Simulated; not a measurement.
Relaxation of Ge(Me)4 (intended: SMILES [CH3][Ge]([CH3])([CH3])[CH3]; reference geometry (rough xTB geometry)). Method: PBE0/def2-TZVP, restricted as run.

Input:
```yaml
crystal:
  periodic: [false, false, false]
  atoms:
    - { symbol: C, position_ang: [-0.2048, -1.0613, -1.6657] }
    - { symbol: Ge, position_ang: [0.0023, 0.0003, 0.0011] }
    - { symbol: C, position_ang: [-0.0768, 1.9403, -0.4334] }
    - { symbol: C, position_ang: [-1.47, -0.4526, 1.26] }
    - { symbol: C, position_ang: [1.752, -0.4274, 0.8408] }
    - { symbol: H, position_ang: [-1.1527, -0.8399, -2.1496] }
    - { symbol: H, position_ang: [-0.1752, -2.127, -1.4504] }
    - { symbol: H, position_ang: [0.5941, -0.8346, -2.3662] }
    - { symbol: H, position_ang: [0.3539, 2.5349, 0.3697] }
    - { symbol: H, position_ang: [-1.1067, 2.2612, -0.5759] }
    - { symbol: H, position_ang: [0.4758, 2.1552, -1.3463] }
    - { symbol: H, position_ang: [-2.4352, -0.2429, 0.8069] }
    - { symbol: H, position_ang: [-1.441, -1.5051, 1.5231] }
    - { symbol: H, position_ang: [-1.3918, 0.1279, 2.1749] }
    - { symbol: H, position_ang: [1.8424, -1.4939, 1.0217] }
    - { symbol: H, position_ang: [2.5731, -0.1241, 0.1982] }
    - { symbol: H, position_ang: [1.8605, 0.089, 1.7911] }
basis:
  gaussian: { orbitals: def2-TZVP }
hamiltonian:
  xc: pbe0
magnetization:
  spin_polarized: false
relax:
  f_tol: 0.004
  max_steps: 150
  escape_saddle: false
```

Output:

```
[...]
integrals: 0.21 GiB planned
1649 factors; their error is unknown
mean field: 1.82 GiB planned
mean field evaluation 1: about -60834.7472 eV, gradient 9.0e1 eV
mean field evaluation 2: about -60831.0411 eV, gradient 9.5e1 eV
mean field evaluation 4: about -60851.8448 eV, gradient 3.1e0 eV
mean field evaluation 8: about -60851.8529 eV, gradient 1.1e-1 eV
mean field evaluation 16: about -60852.1022 eV, gradient 3.2e-5 eV
mean field -60852.10217406 eV, -2236.2735078606 hartree, gradient 3.2e-5 eV, S^2 0.000000; 0 other end points of the search recorded, 0 dependent functions left out
the calculation of the forces begins
reference -60852.10221150 eV, -2236.2735092364 hartree; 34, 34 occupied and 210, 210 virtual orbitals, 1649 factors
relax step   1: F+E_penalty+E_count = -60852.10217406 eV  Δ(F+E_penalty+E_count) = +0.000e0 eV  max|allowed force component| = 4.558e-1 eV/Å  Δτ_max = 0.0000 Å  (26 SCF iters, accepted)
these checks for a lower state are left out or cut short: starts, cluster_reference, orbital_swaps, neighbouring_geometries, increment
integrals: 0.21 GiB planned
1649 factors; their error is unknown
mean field: 1.83 GiB planned
mean field -60852.13427300 eV, -2236.2746874749 hartree, gradient 1.4e-5 eV, S^2 0.000000; 0 other end points of the search recorded, 0 dependent functions left out
the calculation of the forces begins
reference -60852.13431032 eV, -2236.2746888462 hartree; 34, 34 occupied and 210, 210 virtual orbitals, 1649 factors
relax step   2: F+E_penalty+E_count = -60852.13427300 eV  Δ(F+E_penalty+E_count) = -3.210e-2 eV  max|allowed force component| = 1.595e-1 eV/Å  Δτ_max = 0.0766 Å  (28 SCF iters, accepted)
these checks for a lower state are left out or cut short: starts, cluster_reference, orbital_swaps, neighbouring_geometries, increment
integrals: 0.21 GiB planned
1649 factors; their error is unknown
mean field: 1.83 GiB planned
mean field -60852.14005131 eV, -2236.2748998238 hartree, gradient 1.3e-5 eV, S^2 0.000000; 0 other end points of the search recorded, 0 dependent functions left out
the calculation of the forces begins
reference -60852.14008858 eV, -2236.2749011935 hartree; 34, 34 occupied and 210, 210 virtual orbitals, 1649 factors
relax step   3: F+E_penalty+E_count = -60852.14005131 eV  Δ(F+E_penalty+E_count) = -5.778e-3 eV  max|allowed force component| = 1.631e-2 eV/Å  Δτ_max = 0.0904 Å  (27 SCF iters, accepted)
these checks for a lower state are left out or cut short: starts, cluster_reference, orbital_swaps, neighbouring_geometries, increment
integrals: 0.21 GiB planned
1649 factors; their error is unknown
mean field: 1.83 GiB planned
mean field evaluation 32: about -60851.8412 eV, gradient 3.9e0 eV
mean field -60852.14028329 eV, -2236.2749083489 hartree, gradient 1.4e-5 eV, S^2 0.000000; 0 other end points of the search recorded, 0 dependent functions left out
the calculation of the forces begins
reference -60852.14032053 eV, -2236.2749097175 hartree; 34, 34 occupied and 210, 210 virtual orbitals, 1649 factors
relax step   4: F+E_penalty+E_count = -60852.14028329 eV  Δ(F+E_penalty+E_count) = -2.320e-4 eV  max|allowed force component| = 2.097e-1 eV/Å  Δτ_max = 0.1001 Å  (28 SCF iters, accepted)
these checks for a lower state are left out or cut short: starts, cluster_reference, orbital_swaps, neighbouring_geometries, increment
integrals: 0.21 GiB planned
1649 factors; their error is unknown
mean field: 1.83 GiB planned
mean field -60852.14213823 eV, -2236.2749765166 hartree, gradient 1.3e-5 eV, S^2 0.000000; 0 other end points of the search recorded, 0 dependent functions left out
the calculation of the forces begins
reference -60852.14217545 eV, -2236.2749778844 hartree; 34, 34 occupied and 210, 210 virtual orbitals, 1649 factors
relax step   5: F+E_penalty+E_count = -60852.14213823 eV  Δ(F+E_penalty+E_count) = -1.855e-3 eV  max|allowed force component| = 5.666e-2 eV/Å  Δτ_max = 0.0058 Å  (30 SCF iters, accepted)
these checks for a lower state are left out or cut short: starts, cluster_reference, orbital_swaps, neighbouring_geometries, increment
integrals: 0.21 GiB planned
1649 factors; their error is unknown
mean field: 1.83 GiB planned
mean field -60852.14254060 eV, -2236.2749913033 hartree, gradient 1.3e-5 eV, S^2 0.000000; 0 other end points of the search recorded, 0 dependent functions left out
the calculation of the forces begins
reference -60852.14257780 eV, -2236.2749926703 hartree; 34, 34 occupied and 210, 210 virtual orbitals, 1649 factors
relax step   6: F+E_penalty+E_count = -60852.14254060 eV  Δ(F+E_penalty+E_count) = -4.024e-4 eV  max|allowed force component| = 2.524e-3 eV/Å  Δτ_max = 0.0256 Å  (28 SCF iters, accepted)
these checks for a lower state are left out or cut short: starts, cluster_reference, orbital_swaps, neighbouring_geometries, increment
integrals: 0.21 GiB planned
1649 factors; their error is unknown
mean field: 1.83 GiB planned
mean field -60852.14270726 eV, -2236.2749974280 hartree, gradient 1.3e-5 eV, S^2 0.000000; 0 other end points of the search recorded, 0 dependent functions left out
the calculation of the forces begins
reference -60852.14274445 eV, -2236.2749987948 hartree; 34, 34 occupied and 210, 210 virtual orbitals, 1649 factors
relax step   7: F+E_penalty+E_count = -60852.14270726 eV  Δ(F+E_penalty+E_count) = -1.667e-4 eV  max|allowed force component| = 8.258e-3 eV/Å  Δτ_max = 0.0317 Å  (29 SCF iters, accepted)
these checks for a lower state are left out or cut short: starts, cluster_reference, orbital_swaps, neighbouring_geometries, increment
integrals: 0.21 GiB planned
1649 factors; their error is unknown
mean field: 1.83 GiB planned
mean field evaluation 64: about -60852.1427 eV, gradient 2.5e-3 eV
mean field -60852.14272621 eV, -2236.2749981243 hartree, gradient 1.3e-5 eV, S^2 0.000000; 0 other end points of the search recorded, 0 dependent functions left out
the calculation of the forces begins
reference -60852.14276340 eV, -2236.2749994911 hartree; 34, 34 occupied and 210, 210 virtual orbitals, 1649 factors
relax step   8: F+E_penalty+E_count = -60852.14272621 eV  Δ(F+E_penalty+E_count) = -1.895e-5 eV  max|allowed force component| = 3.269e-3 eV/Å  Δτ_max = 0.0114 Å  (30 SCF iters, accepted)
integrals: 0.21 GiB planned
1649 factors; their error is unknown
mean field: 1.83 GiB planned
mean field -60852.14272621 eV, -2236.2749981243 hartree, gradient 2.3e-5 eV, S^2 0.000000; 1 other end points of the search recorded, 0 dependent functions left out
the calculation of the forces begins
reference -60852.14276340 eV, -2236.2749994911 hartree; 34, 34 occupied and 210, 210 virtual orbitals, 1649 factors
Total energy: -60852.14276340 eV, -2236.2749994911 hartree
Atom 0 at    -0.230328    -1.042824    -1.644166 Å, force     0.000594     0.000169     0.000133 eV/Å
Atom 1 at    -0.000110     0.000006     0.000097 Å, force     0.001770    -0.000792    -0.000871 eV/Å
Atom 2 at    -0.075656     1.912871    -0.423411 Å, force    -0.002090     0.001935     0.000237 eV/Å
Atom 3 at    -1.431304    -0.447396     1.263286 Å, force     0.000247     0.001719    -0.000216 eV/Å
Atom 4 at     1.737311    -0.422678     0.804305 Å, force    -0.000367    -0.000983     0.000110 eV/Å
Atom 5 at    -1.192288    -0.820414    -2.110518 Å, force     0.000091    -0.000240     0.000041 eV/Å
Atom 6 at    -0.193587    -2.113030    -1.430572 Å, force     0.000018     0.000046    -0.000269 eV/Å
Atom 7 at     0.559059    -0.810486    -2.361944 Å, force    -0.000311    -0.000166    -0.000291 eV/Å
Atom 8 at     0.049876     2.513208     0.480117 Å, force    -0.000435    -0.001079    -0.003269 eV/Å
Atom 9 at    -1.036576     2.170264    -0.873855 Å, force     0.003116     0.000790     0.001218 eV/Å
Atom 10 at     0.714777     2.184100    -1.126400 Å, force    -0.002785    -0.001356     0.002525 eV/Å
Atom 11 at    -2.409428    -0.221286     0.833793 Å, force    -0.000101    -0.000038     0.000417 eV/Å
Atom 12 at    -1.406014    -1.509664     1.514840 Å, force     0.000420     0.000510    -0.000610 eV/Å
Atom 13 at    -1.323244     0.124991     2.186869 Å, force    -0.000598    -0.000360     0.000497 eV/Å
Atom 14 at     1.801575    -1.485345     1.047054 Å, force     0.000737     0.000136     0.000406 eV/Å
Atom 15 at     2.550033    -0.179620     0.116745 Å, force    -0.000317    -0.000156     0.000232 eV/Å
Atom 16 at     1.885803     0.147305     1.723760 Å, force     0.000011    -0.000135    -0.000290 eV/Å
Dipole moment:    -0.000139     0.000002     0.000078 e Å
```

Vibrations at the relaxed geometry, end of the output:

```
Atom 10 at     0.714777     2.184100    -1.126400 Å, force    -0.002763    -0.001356     0.002585 eV/Å
Atom 11 at    -2.409428    -0.221286     0.833793 Å, force    -0.000081    -0.000062     0.000452 eV/Å
Atom 12 at    -1.406014    -1.509664     1.514840 Å, force     0.000435     0.000536    -0.000661 eV/Å
Atom 13 at    -1.323244     0.124991     2.186869 Å, force    -0.000597    -0.000392     0.000461 eV/Å
Atom 14 at     1.801575    -1.485345     1.047054 Å, force     0.000712     0.000164     0.000367 eV/Å
Atom 15 at     2.550033    -0.179620     0.116745 Å, force    -0.000329    -0.000180     0.000269 eV/Å
Atom 16 at     1.885803     0.147305     1.723760 Å, force    -0.000006    -0.000180    -0.000320 eV/Å
Dipole moment:    -0.000138     0.000010     0.000089 e Å
Vibrations: 117.72 132.06 132.16 134.51 165.81 165.86 184.63 184.71 184.73 563.85 606.12 606.14 606.17 699.05 699.24 699.26 832.54 832.60 834.05 834.18 834.21 1256.53 1256.54 1256.68 1270.28 1449.42 1449.45 1449.47 1452.66 1452.68 1465.70 1465.74 1465.75 3052.28 3052.97 3053.00 3054.13 3139.92 3139.96 3140.57 3140.59 3140.65 3141.75 3141.79 3142.01 cm⁻¹, zero-point energy 3.972463 eV
```

Outcome: the intended bonds are there; minimum. Bonds are judged by distance (1.2 times the sum of covalent radii, 1.32 for bridging hydrogen, 1.5 where pieces are held stiffly; atoms across a flat four-ring of two O, N, S or halogen bridges, and doubly bridged s-block atoms, are not joined).
